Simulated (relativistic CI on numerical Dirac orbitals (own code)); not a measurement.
**Energy levels of U XLI**

Method of calculation: Dirac-Coulomb-Breit CI, KLI orbitals optimised for each configuration, QED by a radiative potential, unscaled Slater integrals (own radial code, finite nucleus).

Configuration list (outside the closed core [Ar] 3d10): 4s²4p⁶4d¹⁰4f⁶, 4s²4p⁶4d⁹4f⁷, 4s²4p⁶4d¹⁰4f⁵5s, 4s²4p⁵4d¹⁰4f⁷, 4s²4p⁶4d¹⁰4f⁵5p, 4s²4p⁶4d¹⁰4f⁴5s², 4s²4p⁶4d¹⁰4f⁴5s5p, 4p⁶4d¹⁰4f⁸, 4s²4p⁶4d¹⁰4f⁵6p. Levels of other configurations are missing.

The lowest level is 4s²4p⁶4d¹⁰4f⁶ ⁵D0, with 42 % of that term; Hund's rules for 4s²4p⁶4d¹⁰4f⁶ give ⁷F with J = 0, of which the calculation keeps J, while another term leads.

```
No.  Configuration  Term   J  E (cm⁻¹)   %  Next component (%)
  1  4s²4p⁶4d¹⁰4f⁶    ⁵D   0         0  42               38 ³P
  2  4s²4p⁶4d¹⁰4f⁶    ⁵D   1     73961  51               34 ⁷F
  3  4s²4p⁶4d¹⁰4f⁶    ⁷F   2    118066  45               30 ⁵D
  4  4s²4p⁶4d¹⁰4f⁶    ³H   6    136379  20               16 ³K
  5  4s²4p⁶4d¹⁰4f⁶    ⁷F   3    142267  40               13 ⁵D
  6  4s²4p⁶4d¹⁰4f⁶    ⁷F   4    158333  34               17 ⁵G
  7  4s²4p⁶4d¹⁰4f⁶    ⁷F   5    164157  24               22 ⁵G
  8  4s²4p⁶4d¹⁰4f⁶    ⁷F   0    172048  61               25 ³P
  9  4s²4p⁶4d¹⁰4f⁶    ³F   2    199268  25               15 ⁷F
 10  4s²4p⁶4d¹⁰4f⁶    ⁷F   6    203494  24               24 ⁵G
 11  4s²4p⁶4d¹⁰4f⁶    ⁷F   3    213193  28               25 ³G
 12  4s²4p⁶4d¹⁰4f⁶    ⁷F   1    216059  38               23 ³P
 13  4s²4p⁶4d¹⁰4f⁶    ⁷F   4    227333  31               24 ³H
 14  4s²4p⁶4d¹⁰4f⁶    ⁵L   7    230387  35               26 ³K
 15  4s²4p⁶4d¹⁰4f⁶    ⁷F   5    231660  30               23 ³I
 16  4s²4p⁶4d¹⁰4f⁶    ⁵D   2    243926  36               21 ⁵F
 17  4s²4p⁶4d¹⁰4f⁶    ³M  10    248613  34               20 ¹N
 18  4s²4p⁶4d¹⁰4f⁶    ³H   5    249381  19               17 ⁵H
 19  4s²4p⁶4d¹⁰4f⁶    ⁵L   8    253014  27               21 ³K
 20  4s²4p⁶4d¹⁰4f⁶    ³F   3    256668  21               19 ⁵G
 21  4s²4p⁶4d¹⁰4f⁶    ⁵H   4    258429  26               18 ⁵G
 22  4s²4p⁶4d¹⁰4f⁶    ⁵G   2    264291  32               18 ³P
 23  4s²4p⁶4d¹⁰4f⁶    ⁵H   6    264409  16               14 ⁵L
 24  4s²4p⁶4d¹⁰4f⁶    ⁵L   9    268208  29               27 ³M
 25  4s²4p⁶4d¹⁰4f⁶    ³G   4    274216  21               20 ⁵H
 26  4s²4p⁶4d¹⁰4f⁶    ⁵G   3    277370  20               16 ⁵H
 27  4s²4p⁶4d¹⁰4f⁶    ³H   5    278755  23               23 ⁵I
 28  4s²4p⁶4d¹⁰4f⁶    ⁵K   6    281440  21               20 ³H
 29  4s²4p⁶4d¹⁰4f⁶    ⁵I   7    284037  20               19 ³K
 30  4s²4p⁶4d¹⁰4f⁶    ⁵I   6    289841  21               17 ³I
 31  4s²4p⁶4d¹⁰4f⁶    ⁵K   8    289969  25               24 ³L
 32  4s²4p⁶4d¹⁰4f⁶    ⁵D   0    294161  67               13 ³P
 33  4s²4p⁶4d¹⁰4f⁶    ³H   4    294254  23               21 ³G
 34  4s²4p⁶4d¹⁰4f⁶    ⁵K   5    303313  24               20 ⁵H
 35  4s²4p⁶4d¹⁰4f⁶    ⁵G   3    304225  27               16 ³G
 36  4s²4p⁶4d¹⁰4f⁶    ⁵H   7    304608  20               20 ⁵K
 37  4s²4p⁶4d¹⁰4f⁶    ⁵G   2    310110  40               18 ³F
 38  4s²4p⁶4d¹⁰4f⁶    ⁵F   1    311120  33               27 ³D
 39  4s²4p⁶4d¹⁰4f⁶    ³H   6    312397  22               20 ³I
 40  4s²4p⁶4d¹⁰4f⁶    ³F   4    316753  27               18 ⁵I
 41  4s²4p⁶4d¹⁰4f⁶    ⁵I   8    317904  34               31 ³K
 42  4s²4p⁶4d¹⁰4f⁶    ³F   3    322562  24               22 ⁵F
 43  4s²4p⁶4d¹⁰4f⁶    ⁵G   2    327063  28               16 ⁵D
 44  4s²4p⁶4d¹⁰4f⁶    ³H   5    331817  32               15 ⁷F
 45  4s²4p⁶4d¹⁰4f⁶    ⁵L  10    332488  41               40 ³O
 46  4s²4p⁶4d¹⁰4f⁶    ⁵F   4    336370  24               19 ⁵D
 47  4s²4p⁶4d¹⁰4f⁶    ⁵D   3    339066  35               27 ⁵H
 48  4s²4p⁶4d¹⁰4f⁶    ⁵H   6    339397  24               17 ³K
 49  4s²4p⁶4d¹⁰4f⁶    ⁵F   5    339827  29               17 ³G
 50  4s²4p⁶4d¹⁰4f⁶    ³P   1    342804  39               33 ⁵D
 51  4s²4p⁶4d¹⁰4f⁶    ⁵L   9    343424  42               24 ³N
 52  4s²4p⁶4d¹⁰4f⁶    ³I   7    344110  26               20 ⁵H
 53  4s²4p⁶4d¹⁰4f⁶    ³M   8    346125  30               20 ⁵L
 54  4s²4p⁶4d¹⁰4f⁶    ³H   4    347498  22               19 ³F
 55  4s²4p⁶4d¹⁰4f⁶    ³F   4    351792  23               20 ⁵D
 56  4s²4p⁶4d¹⁰4f⁶    ³O  11    353675  65               35 ³N
 57  4s²4p⁶4d¹⁰4f⁶    ⁵H   5    356091  26               22 ⁵G
 58  4s²4p⁶4d¹⁰4f⁶    ⁵G   6    357862  24               19 ³K
 59  4s²4p⁶4d¹⁰4f⁶    ³O  12    358993  56               44 ¹Q
 60  4s²4p⁶4d¹⁰4f⁶    ³K   7    363173  33               31 ⁵I
 61  4s²4p⁶4d¹⁰4f⁶    ⁵P   1    364054  37               27 ⁵F
 62  4s²4p⁶4d¹⁰4f⁶    ⁵I   6    364370  26               21 ³K
 63  4s²4p⁶4d¹⁰4f⁶    ³G   5    364910  27               14 ³I
 64  4s²4p⁶4d¹⁰4f⁶    ⁵K   9    365991  38               23 ³N
 65  4s²4p⁶4d¹⁰4f⁶    ³F   2    367834  27               22 ³D
 66  4s²4p⁶4d¹⁰4f⁶    ⁵G   3    368193  24               19 ³D
 67  4s²4p⁶4d¹⁰4f⁶    ⁵G   4    372486  19               18 ³H
 68  4s²4p⁶4d¹⁰4f⁶    ³M   8    375252  40               36 ³K
 69  4s²4p⁶4d¹⁰4f⁶    ³I   5    375274  27               22 ³H
 70  4s²4p⁶4d¹⁰4f⁶    ³P   0    376884  45               23 ⁵D
```

Energies count from the lowest computed level.

The mean weight of the leading LS term, summed over parents, in these 70 levels is 31 %, and that of the leading jj configuration (from the same eigenvectors) 73 %, so the LS labels are nominal.

At this charge energies of transitions that change n are usually good to better than 1 %, and those within a shell (Δn = 0) to a few per cent. Terms inside the open d or f shell come out too wide with unscaled integrals, by 10 to 20 % near the neutral atom and by less at high charge.

LS names give the leading component of a level, which can be under half, so a name can repeat, a term be missing and a line seem to break the LS rules.

The calculation behind this needed 11 s of wall time on one thread (processor not recorded).
